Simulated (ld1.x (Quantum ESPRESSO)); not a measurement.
# Logarithmic derivatives: Er, PAW

- Element: erbium (Er)
- Generator: ld1.x (Quantum ESPRESSO) 7.5
- Type: PAW
- Functional: LDA (PZ)
- Relativity: scalar-relativistic
- Frozen core: [Kr] 4d10
- Valence charge: 22
- Reference configuration: 4f12 5s2 5p6 5d0 6s1 6p0 (charge +1)
- Partial waves: 5s (bound): rcut 2.20, rcutus 2.40 bohr; 6s (bound): rcut 2.20, rcutus 2.40 bohr; 5p (bound): rcut 2.05, rcutus 2.45 bohr; 6p (bound, empty): rcut 2.05, rcutus 2.45 bohr; 5d (bound, empty): rcut 1.75, rcutus 1.95 bohr; 5d channel at 0.4 Ry: rcut 1.75, rcutus 1.95 bohr; 4f (bound): rcut 0.60, rcutus 0.70 bohr; 4f channel at 0.8 Ry: rcut 0.60, rcutus 0.70 bohr
- Local potential: all-electron potential smoothed inside 0.55 bohr (lloc = -1)
- Core correction: Bessel-smoothed model core inside 0.60 bohr
- Augmentation charge: BESSEL, radius 0.50 bohr

The phase is arctan(r·u′/u) with u = r·R(r), unwrapped; energies in Ry, scanned from -6 to 5 Ry. A pole is an energy at which the radial function vanishes at the test radius. The pseudo phase is shifted by a multiple of π to meet the all-electron one at the reference energy, and phase errors are pseudo minus all-electron; the curves can meet again beyond the range given. Levels narrower than the energy grid can be missing from the lists of poles.

| channel | radius (bohr) | reference energy (Ry) | poles, all-electron | poles, pseudo | unbroken range about the reference energy with phases within 0.05 rad | phase error 1 Ry above the reference energy (rad) |
| --- | --- | --- | --- | --- | --- | --- |
| s | 2.65 | -0.69 | -4.24, 2.94 | -4.24 | below -0.3 | +0.244 |
| p | 2.65 | -0.41 | -2.20, 4.59 | -2.21, 2.71 | -2.6 to 0.4 | -0.132 |
| d | 2.65 | -0.51 | 0.58 | 0.58 | the whole range | -0.000 |
| f | 2.65 | -0.74 | -0.69, 3.89 | -0.69, 3.89 | the whole range | +0.000 |

Note: ghost state, extra bound levels that the all-electron valence spectrum of the same l lacks: d at -168.1 eV (s, p not tested). A true bound ghost makes a file unfit for plane-wave use. Its overlap operator is not positive definite in a basis up to 400 Ry (lowest eigenvalue s -0.54, p -1.22), so the file is unfit for use: the generalised eigenproblem breaks down once the basis is large enough, and its test numbers describe a broken file.

Phases in the d channel:

```csv
E (Ry),all-electron,pseudo
-6.00,1.407,1.407
-5.74,1.403,1.403
-5.48,1.398,1.398
-5.22,1.393,1.393
-4.96,1.388,1.388
-4.70,1.382,1.382
-4.44,1.375,1.375
-4.18,1.368,1.368
-3.92,1.359,1.359
-3.66,1.350,1.350
-3.40,1.339,1.339
-3.14,1.326,1.326
-2.88,1.311,1.311
-2.62,1.292,1.292
-2.36,1.269,1.269
-2.10,1.239,1.239
-1.84,1.198,1.198
-1.58,1.137,1.137
-1.32,1.041,1.041
-1.06,0.860,0.860
-0.80,0.445,0.445
-0.54,-0.415,-0.415
-0.28,-1.062,-1.062
-0.02,-1.334,-1.334
0.24,-1.468,-1.468
0.50,-1.551,-1.551
0.76,-1.609,-1.609
1.02,-1.657,-1.657
1.28,-1.699,-1.700
1.54,-1.742,-1.742
1.80,-1.787,-1.788
2.06,-1.841,-1.841
2.32,-1.910,-1.911
2.58,-2.006,-2.008
2.84,-2.157,-2.160
3.10,-2.418,-2.426
3.36,-2.892,-2.908
3.62,-3.516,-3.534
3.88,-3.964,-3.977
4.14,-4.209,-4.217
4.40,-4.349,-4.355
4.66,-4.437,-4.442
4.92,-4.498,-4.503
```

Time and hardware: the calculation behind this needed 6 s on one thread (processor not recorded).
